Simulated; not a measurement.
Results of a calculation; reference values are marked as such.
Polarisability of the californium ion Cf3+, [Rn] 5f9, at imaginary frequency. Code: a radial shooting solver on a logarithmic mesh with Libxc functionals. Model: scalar-relativistic Kohn-Sham, LDA (Slater exchange, Perdew-Wang correlation), spin-polarised, spherical densities, finite nucleus; open shells are filled with parallel spins first (spin-orbit coupling, left out, can overturn this in heavy ions); Fermi nuclear charge, rms radius 5.84 fm (estimated from 0.836 A^(1/3) + 0.57 fm). Response by self-consistent Sternheimer equations with the Hartree and adiabatic LDA kernel, the relativistic mass of each level held fixed and spin-orbit coupling left out.

w (hartree),alpha1(iw) (bohr^3)
0.00266,7.644
0.0143,7.641
0.0360,7.628
0.0697,7.583
0.118,7.477
0.186,7.266
0.280,6.906
0.413,6.374
0.605,5.649
0.892,4.703
1.35,3.545
2.12,2.316
3.59,1.244
6.94,0.4919
17.5,0.1123

Static values: alpha1 = 7.644 bohr^3 (1.133 angstrom^3; uncoupled 16.72). C6 = 54.53, triple-dipole C9 = 280.5 atomic units. One-pole (London) frequency 4 C6 / (3 alpha1^2) = 1.244 hartree, against 1.159 for minus the highest occupied eigenvalue.

The run behind this took 2.4 s of wall time on one thread (processor not recorded).
